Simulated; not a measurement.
The program was given this input:
Input:
```yaml
crystal:
  periodic: [false, false, false]
  atoms:
    - {symbol: Cl, position_ang: [-0.00000000, -0.00000000, -0.07393369]}
    - {symbol: H, position_ang: [0.00000000, 0.00000000, 1.25687273]}
basis:
  gaussian:
    orbitals: pcseg-1.json
total_charge: 1
magnetization: {spin_polarized: true, initial_magnetization: 1}
correlation: {method: ccsd_t}
scf: {lower_state_search: off}
```
The basis file holds pcseg-1 in the JSON format of the Basis Set Exchange.

Q: Estimate the MP2 correlation energy that CCSD(T)/pcseg-1 returns for this input.

A: -0.1125 Eh

Q: Estimate the SCF-reference <S^2> that CCSD(T)/pcseg-1 returns for this input.

A: 0.758

Q: Give the total energy at the level CCSD(T)/pcseg-1.

A: -459.761034 Ha

Q: Estimate the number of basis functions that CCSD(T)/pcseg-1 returns for this input.

A: 23

Q: What is the computed T1 diagnostic (CCSD(T)/pcseg-1)?

A: 0.007

Q: Give the coupled-cluster correlation energy (without the perturbative part) at the level CCSD(T)/pcseg-1.

A: -0.1329 Eh
